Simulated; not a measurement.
`CBB(C)F` + `C=N` → `C=NB(C)F` + `BC`  (cleavage of the B–B bond)

Gas-phase electronic energies from the program, PBE0-D4/def2-TZVP geometries. CBS: MP2 limit from def2 TZ/QZ plus the TZ coupled-cluster correction, frozen cores. This one scheme is used for every species. Functionals use def2-TZVPP. B3LYP here is the variant with VWN-RPA as its local correlation; programs differ in this. One conformer a species, not always the lowest.

| level | ΔE (kJ/mol) |
| --- | --- |
| B3LYP-D4 | -113.6 |
| ωB97M-V | -110.3 |
| B2PLYP | -112.9 |
| PBE0 | -107.8 |
| B3LYP | -113.8 |
| CCSD(T)/def2-TZVPP | -104.9 |
| SCS-MP2/def2-QZVPP | -110.8 |
| MP2/CBS(def2) | -112.9 |

Task: What does CCSD(T)/CBS give? (An estimate is asked.)

Result: Computed: -105.0 kJ/mol. The listed levels differ from it by -8.6, -5.3, -7.9, -2.8, -8.8, 0.1, -5.8, -7.9 kJ/mol.

Largest T1 diagnostic among the species: 0.013.

CCSD(T)/CBS has its own doubt, a few kJ/mol and more with outer-core shells, so smaller differences from it don't rank the levels.

Wall-clock times of runs on species here (5 to 12 atoms): PBE0-D4/def2-TZVPP single point (4 runs), 0.8 to 2.7 s each; CCSD(T)/def2-TZVPP single point (4 runs), 2.5 s to 2 min each. They ran on 2 to 4 threads of AMD EPYC 7B13 or Arm Neoverse V2 (where recorded). Some hosts were shared, so the times are rough. The program was a development build.
